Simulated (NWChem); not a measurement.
System: InH5SO3; SMILES of its parts S.[OH][In]([OH])[OH]

Here is an NWChem input.

```
start job
memory heap 200 mb stack 900 mb global 1100 mb
geometry units angstroms noautoz
  In     0.039802     0.527827    -0.020247
  O      1.709186     0.547845     1.079989
  H      2.404593     1.069106     0.662651
  O     -0.182450     1.658743    -1.649621
  H     -1.094607     1.640643    -1.961801
  O     -1.594834    -0.141049     1.026470
  H     -1.630356     0.142744     1.947599
  S     -0.147722    -2.186314    -0.538652
  H      0.825509    -2.365985     0.383527
  H     -1.065047    -1.719824     0.408738
end
basis spherical
  * library def2-tzvpp
end
ecp
  In library def2-ecp
end
dft
  xc xpbe96 cpbe96
  iterations 150
  semidirect filesize 400000000
  mulliken
end
task dft gradient
```

Parts of the log:

```
             Northwest Computational Chemistry Package (NWChem) 7.3.0
             --------------------------------------------------------

 C1  symmetry detected

                             Geometry "geometry" -> ""
                             -------------------------

 Output coordinates in angstroms (scale by  1.889725989 to convert to a.u.)

  No.       Tag          Charge          X              Y              Z
 ---- ---------------- ---------- -------------- -------------- --------------
    1 In                  49.0000     0.00260482    -0.46453921    -0.04102538
    2 O                    8.0000     1.93333984    -0.77716082     0.37405642
    3 H                    1.0000     2.04543361    -1.41683603     1.08660505
    4 O                    8.0000    -1.45853015    -1.54632765     0.78240947
    5 H                    1.0000    -2.30456826    -1.36687074     0.35599525
    6 O                    8.0000    -0.28056404     0.49205126    -1.83540452
    7 H                    1.0000     0.32415335     0.22429192    -2.53747341
    8 S                   16.0000    -0.17201622     2.23640091     0.54625679
    9 H                    1.0000     1.17874507     2.24393839     0.61879281
   10 H                    1.0000    -0.17310547     1.94698077    -0.82227552

 Effective nuclear repulsion energy (a.u.)     643.4246687210

 Summary of "ao basis" -> "ao basis" (spherical)
 ------------------------------------------------------------------------------
       Tag                 Description            Shells   Functions and Types
 ---------------- ------------------------------  ------  ---------------------
 In                        def2-tzvpp               16       50   6s5p3d2f
 O                         def2-tzvpp               11       31   5s3p2d1f
 H                         def2-tzvpp                6       14   3s2p1d
 S                         def2-tzvpp               14       42   5s5p3d1f

            General Information
            -------------------
          SCF calculation type: DFT
          Wavefunction type:  closed shell.
          No. of atoms     :    10
          No. of electrons :    66
           Alpha electrons :    33
            Beta electrons :    33
          Charge           :     0
          Spin multiplicity:     1
          Use of symmetry is: off; symmetry adaption is: off
          Maximum number of iterations: 150
          AO basis - number of functions:   255
                     number of shells:    93
          Convergence on energy requested:  1.00D-06
          Convergence on density requested:  1.00D-05
          Convergence on gradient requested:  5.00D-04

              XC Information
              --------------
          PerdewBurkeErnzerhof Exchange Functional  1.000
            Perdew 1991 LDA Correlation Functional  1.000 local
           PerdewBurkeErnz. Correlation Functional  1.000 non-local

             Grid Information
             ----------------
          Grid used for XC integration:  medium
          Radial quadrature: Mura-Knowles
          Angular quadrature: Lebedev.
          Tag              B.-S. Rad. Rad. Pts. Rad. Cut. Ang. Pts.
          ---              ---------- --------- --------- ---------
          In                  1.55      123          10.0       590
          O                   0.60       49          12.0       434
          H                   0.35       45          13.0       434
          S                   1.00       88          12.0       590
          Grid pruning is: on
          Number of quadrature shells:   583
          Spatial weights used:  Erf1

      Superposition of Atomic Density Guess
      -------------------------------------

 Sum of atomic energies:        -842.39088891

      Non-variational initial energy
      ------------------------------

 Total energy =    -814.268354
 1-e energy   =   -1900.065341
 2-e energy   =     732.575272
 HOMO         =      -0.357370
 LUMO         =      -0.098179

------------------------------------------------------------
EAF file 0: "./job.aoints.0" size=1155006464 bytes
------------------------------------------------------------
               write      read    awrite     aread      wait
               -----      ----    ------     -----      ----
     calls:     2203         0         0         0         0
   data(b): 1.16e+09  0.00e+00  0.00e+00  0.00e+00
   time(s): 0.00e+00  0.00e+00  0.00e+00  0.00e+00  0.00e+00
rate(mb/s): 0.00e+00  0.00e+00
------------------------------------------------------------

     ---------------------------------------------
      Total Density - Mulliken Population Analysis
     ---------------------------------------------

    Atom       Charge   Shell Charges
 -----------   ------   -------------------------------------------------------
    1 In  21    19.46   0.38 -0.80  1.53  0.88  0.53  0.22 -0.41  6.37  0.34  0.17  0.04  8.95  1.08  0.11  0.07  0.01
    2 O    8     8.95   0.79  1.18  0.61  0.95  0.27  2.04  2.17  0.94  0.00  0.01  0.00
    3 H    1     0.66   0.20  0.32  0.06  0.02  0.05  0.01
    4 O    8     8.94   0.79  1.18  0.60  0.95  0.28  2.03  2.17  0.94  0.00  0.01  0.00
    5 H    1     0.66   0.20  0.32  0.06  0.02  0.05  0.01
    6 O    8     8.94   0.79  1.18  0.61  0.95  0.27  2.03  2.17  0.94  0.00  0.01  0.00
    7 H    1     0.66   0.20  0.31  0.06  0.02  0.05  0.01
    8 S   16    16.20   2.01  0.49  1.48  1.06  0.77  4.18  1.69  0.87  2.36  1.24  0.00  0.02  0.04  0.00
    9 H    1     0.77   0.19  0.40  0.14  0.01  0.03  0.00
   10 H    1     0.75   0.17  0.40  0.13  0.01  0.04  0.00

   convergence    iter        energy       DeltaE   RMS-Dens  Diis-err
 ---------------- ----- ----------------- --------- --------- ---------
 d= 0,ls=0.0,diis     1   -816.5439093957 -1.17D+03  1.46D-02  2.53D+00
 d= 0,ls=0.0,diis     2   -815.2693723214  1.27D+00  1.07D-02  1.39D+01
 d= 0,ls=0.0,diis     3   -816.7600604676 -1.49D+00  1.55D-03  1.87D-01
 d= 0,ls=0.0,diis     4   -816.7741519243 -1.41D-02  6.43D-04  4.23D-02
 d= 0,ls=0.0,diis     5   -816.7779246961 -3.77D-03  2.89D-04  1.17D-02
  Resetting Diis
 d= 0,ls=0.0,diis     6   -816.7788405237 -9.16D-04  1.22D-04  2.61D-03
 d= 0,ls=0.0,diis     7   -816.7791019399 -2.61D-04  8.03D-05  1.07D-04
 d= 0,ls=0.0,diis     8   -816.7790660058  3.59D-05  5.51D-05  4.25D-04
 d= 0,ls=0.0,diis     9   -816.7791110196 -4.50D-05  1.28D-05  3.20D-05
 d= 0,ls=0.0,diis    10   -816.7791140052 -2.99D-06  2.29D-06  6.26D-07
 d= 0,ls=0.0,diis    11   -816.7791140753 -7.01D-08  8.50D-07  9.06D-08

         Total DFT energy =     -816.779114075344
      One electron energy =    -1904.617255054748
           Coulomb energy =      804.295864876652
    Exchange-Corr. energy =      -69.679438586607
 Nuclear repulsion energy =      353.221714689359

 Numeric. integr. density =       66.000000513053

                       DFT Final Molecular Orbital Analysis
                       ------------------------------------

 Vector   31  Occ=2.000000D+00  E=-2.484732D-01
              MO Center= -2.9D-02,  1.1D-01, -9.5D-01, r^2= 4.0D+00
   Bfn.  Coefficient  Atom+Function         Bfn.  Coefficient  Atom+Function
  ----- ------------  ---------------      ----- ------------  ---------------
   147      0.268671   6 O  py              146      0.241623   6 O  px
   150      0.218294   6 O  py              149      0.197652   6 O  px
   153      0.173038   6 O  py              152      0.168752   6 O  px
   103     -0.153310   4 O  pz              202      0.153265   8 S  pz
    58     -0.127150   2 O  pz              106     -0.123665   4 O  pz

 Vector   32  Occ=2.000000D+00  E=-2.454741D-01
              MO Center= -6.7D-01, -2.9D-01,  2.7D-01, r^2= 5.2D+00
   Bfn.  Coefficient  Atom+Function         Bfn.  Coefficient  Atom+Function
  ----- ------------  ---------------      ----- ------------  ---------------
   102      0.281558   4 O  py              201      0.269208   8 S  py
   105      0.228462   4 O  py              204      0.186574   8 S  py
   103      0.185596   4 O  pz              108      0.173546   4 O  py
   106      0.151610   4 O  pz              146      0.141174   6 O  px
   109      0.124965   4 O  pz              198      0.120928   8 S  py

 Vector   33  Occ=2.000000D+00  E=-2.420540D-01
              MO Center=  7.4D-01, -8.8D-01,  4.4D-01, r^2= 3.8D+00
   Bfn.  Coefficient  Atom+Function         Bfn.  Coefficient  Atom+Function
  ----- ------------  ---------------      ----- ------------  ---------------
    57      0.279083   2 O  py               58      0.248633   2 O  pz
    60      0.225309   2 O  py               61      0.200827   2 O  pz
   103     -0.194851   4 O  pz               63      0.182902   2 O  py
    64      0.164215   2 O  pz              102     -0.159876   4 O  py
   106     -0.157003   4 O  pz              105     -0.128482   4 O  py

 Vector   34  Occ=0.000000D+00  E=-8.677234D-02
              MO Center= -3.1D-02, -4.8D-01, -2.8D-02, r^2= 5.1D+00
   Bfn.  Coefficient  Atom+Function         Bfn.  Coefficient  Atom+Function
  ----- ------------  ---------------      ----- ------------  ---------------
     6      0.697016   1 In s                 5      0.540519   1 In s
     2      0.510624   1 In s                 1     -0.376055   1 In s
     3     -0.320094   1 In s               100     -0.287728   4 O  s
   190     -0.282929   8 S  s               145     -0.275697   6 O  s
    55     -0.274022   2 O  s               204      0.219825   8 S  py

 Vector   35  Occ=0.000000D+00  E=-3.603924D-02
              MO Center=  1.6D-01,  1.9D+00,  4.2D-01, r^2= 4.2D+00
   Bfn.  Coefficient  Atom+Function         Bfn.  Coefficient  Atom+Function
  ----- ------------  ---------------      ----- ------------  ---------------
   230      0.975997   9 H  s               203     -0.659569   8 S  px
   244     -0.510034  10 H  s               205     -0.422362   8 S  pz
   190     -0.397394   8 S  s               229      0.326091   9 H  s
   200     -0.294280   8 S  px               20      0.235254   1 In py
   243     -0.176920  10 H  s               202     -0.131514   8 S  pz

 Vector   36  Occ=0.000000D+00  E=-1.975030D-02
              MO Center=  1.4D-01,  3.0D-01, -3.9D-01, r^2= 6.9D+00
   Bfn.  Coefficient  Atom+Function         Bfn.  Coefficient  Atom+Function
  ----- ------------  ---------------      ----- ------------  ---------------
   230     -0.505675   9 H  s                17      0.481920   1 In py
    21      0.427237   1 In pz              244     -0.417627  10 H  s
   190      0.380765   8 S  s               174     -0.323664   7 H  s
   145      0.309918   6 O  s               203      0.300663   8 S  px
   205     -0.275050   8 S  pz              204      0.230441   8 S  py

------------------------------------------------------------
EAF file 0: "./job.aoints.0" size=2299002880 bytes
------------------------------------------------------------
               write      read    awrite     aread      wait
               -----      ----    ------     -----      ----
     calls:     4385        10         0     43840     43840
   data(b): 2.30e+09  5.24e+06  0.00e+00  2.30e+10
   time(s): 0.00e+00  0.00e+00  0.00e+00  0.00e+00  0.00e+00
rate(mb/s): 0.00e+00  0.00e+00
------------------------------------------------------------

     ---------------------------------------------
      Total Density - Mulliken Population Analysis
     ---------------------------------------------

    Atom       Charge   Shell Charges
 -----------   ------   -------------------------------------------------------
    1 In  21    20.19   0.40 -0.83  1.62  0.82  0.76  0.15 -0.41  6.40  0.59  0.25  0.10  8.83  1.20  0.22  0.10  0.01
    2 O    8     8.49   0.79  1.18  0.60  0.90  0.33  1.88  1.80  0.99  0.00  0.01  0.00
    3 H    1     0.82   0.26  0.39  0.05  0.02  0.08  0.01
    4 O    8     8.48   0.79  1.18  0.60  0.90  0.34  1.88  1.80  0.98  0.00  0.01  0.00
    5 H    1     0.82   0.26  0.39  0.05  0.02  0.08  0.01
    6 O    8     8.53   0.79  1.18  0.60  0.89  0.34  1.88  1.82  1.01  0.00  0.01  0.00
    7 H    1     0.81   0.26  0.38  0.05  0.02  0.08  0.01
    8 S   16    16.22   2.01  0.47  1.48  1.12  0.75  4.19  1.66  0.95  2.40  1.11  0.00  0.03  0.06  0.01
    9 H    1     0.84   0.24  0.45  0.10  0.01  0.04  0.00
   10 H    1     0.80   0.21  0.43  0.10  0.01  0.05  0.00

     -------------------------------------------
      Total Density - Lowdin Population Analysis
     -------------------------------------------

    Atom       Charge   Shell Charges
 -----------   ------   -------------------------------------------------------
    1 In  21    20.84   0.00  0.03  0.85  1.03  0.48  0.24  0.05  5.56  0.85  0.51  0.20  8.34  1.68  0.69  0.34  0.00
    2 O    8     8.00   0.87  1.08  0.52  0.57  0.31  1.70  1.82  1.08  0.00  0.03  0.00
    3 H    1     1.17   0.25  0.33  0.11  0.05  0.33  0.10
    4 O    8     7.99   0.87  1.08  0.52  0.57  0.31  1.70  1.81  1.08  0.00  0.03  0.00
    5 H    1     1.17   0.25  0.33  0.11  0.05  0.32  0.10
    6 O    8     7.98   0.87  1.08  0.52  0.58  0.30  1.71  1.81  1.07  0.00  0.03  0.00
    7 H    1     1.17   0.25  0.33  0.11  0.05  0.33  0.10
    8 S   16    15.46   1.99  0.84  1.12  0.77  0.57  3.91  1.88  1.05  1.97  1.24  0.00  0.02  0.09  0.01
    9 H    1     1.10   0.24  0.43  0.21  0.02  0.19  0.03
   10 H    1     1.11   0.21  0.38  0.20  0.02  0.28  0.03

     Multipole analysis of the density
     ---------------------------------

     L   x y z        total         alpha         beta         nuclear
     -   - - -        -----         -----         ----         -------
     0   0 0 0     -0.000000    -33.000000    -33.000000     66.000000

     1   1 0 0      0.106815      0.122321      0.122321     -0.137827
     1   0 1 0      0.424176    -12.077838    -12.077838     24.579851
     1   0 0 1     -0.152828     -1.161788     -1.161788      2.170748

     2   2 0 0    -41.145527   -125.996876   -125.996876    210.848224
     2   1 1 0      0.179187     -2.357515     -2.357515      4.894216
     2   1 0 1      1.111021     -0.732498     -0.732498      2.576017
     2   0 2 0    -40.488968   -240.231679   -240.231679    439.974391
     2   0 1 1      1.706450      4.585891      4.585891     -7.465333
     2   0 0 2    -39.553748   -102.949256   -102.949256    166.344764

[...]

                         DFT ENERGY GRADIENTS

    atom               coordinates                        gradient
                 x          y          z           x          y          z
   1 In      0.004922  -0.877852  -0.077527    0.000348  -0.000931  -0.001325
   2 O       3.653483  -1.468621   0.706864   -0.004549  -0.002995   0.003357
   3 H       3.865309  -2.677432   2.053386   -0.000376   0.004268  -0.004295
   4 O      -2.756222  -2.922136   1.478540   -0.001870   0.004029  -0.005089
   5 H      -4.355003  -2.583011   0.672733    0.005052  -0.001368   0.003161
   6 O      -0.530189   0.929842  -3.468412    0.004991  -0.002236   0.001588
   7 H       0.612561   0.423850  -4.795129   -0.003563   0.001499   0.003917
   8 S      -0.325064   4.226185   1.032276    0.002413  -0.001981  -0.003871
   9 H       2.227505   4.240429   1.169349   -0.000864   0.000153   0.000934
  10 H      -0.327122   3.679260  -1.553875   -0.001582  -0.000438   0.001622
```

Level: PBE/def2-TZVPP with def2 effective core potentials on In. Coordinates come from a PBE0/def2-SVP optimisation. Not confirmed as a minimum by frequencies. def2 effective core potentials on In; no spin-orbit coupling.
